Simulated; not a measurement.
`[NH2][Al]([SiH3])[CH2][SiH3]` + `NC(N)O` → `NC(N)(O)[SiH3]` + `[NH2][AlH][CH2][SiH3]`  (formal exchange of groups at the Si–Al bond)

Calculated with an electronic-structure code (gas phase, PBE0-D4/def2-TZVP geometries, no zero-point term in ΔE). CCSD(T)/CBS is the MP2 limit (def2-TZVPP, def2-QZVPP) plus CCSD(T) − MP2 in def2-TZVPP, frozen cores. DFT in def2-TZVPP. One conformer a species, not always the lowest.

```csv
species,PBE-D4 energy (Eh)
`[NH2][Al]([SiH3])[CH2][SiH3]`,-919.83131
`NC(N)O`,-226.28143
`NC(N)(O)[SiH3]`,-516.82226
`[NH2][AlH][CH2][SiH3]`,-629.27285
```

(1) Work out ΔE.

Largest T1 diagnostic among the species: 0.012.

Results:

(1) ΔE = (-516.82226) + (-629.27285) − (-919.83131) − (-226.28143) = 0.01763 Eh = +11.1 kcal/mol. CCSD(T)/CBS gives +9.8 kcal/mol.

In def2-TZVPP, CCSD(T) changes the Hartree–Fock value by −1.3 kcal/mol (the triples alone add −0.5 kcal/mol) and MP2 changes it by −2.9 kcal/mol. The D4 term adds −1.4 kcal/mol with B3LYP and −0.6 kcal/mol with PBE0; it sums over pairs of atoms, weighted by their polarisabilities, and B3LYP, whose exchange is more repulsive, gets the larger term.

B3LYP here is the variant with VWN-RPA as its local correlation; programs differ in this.

Wall times of runs on species here (10 to 15 atoms): PBE-D4/def2-TZVPP single point (4 runs), 1.8 to 3.3 s each on 2 to 4 threads, plus one NVIDIA H100 GPU for one of the runs; PBE0-D4/def2-TZVP vibrational analysis (2 runs), 78 s to 2.4 min each on 2 to 4 threads. They ran on various AMD EPYC and Arm Neoverse processors. The hosts and some GPUs were shared, and the program was a development build.
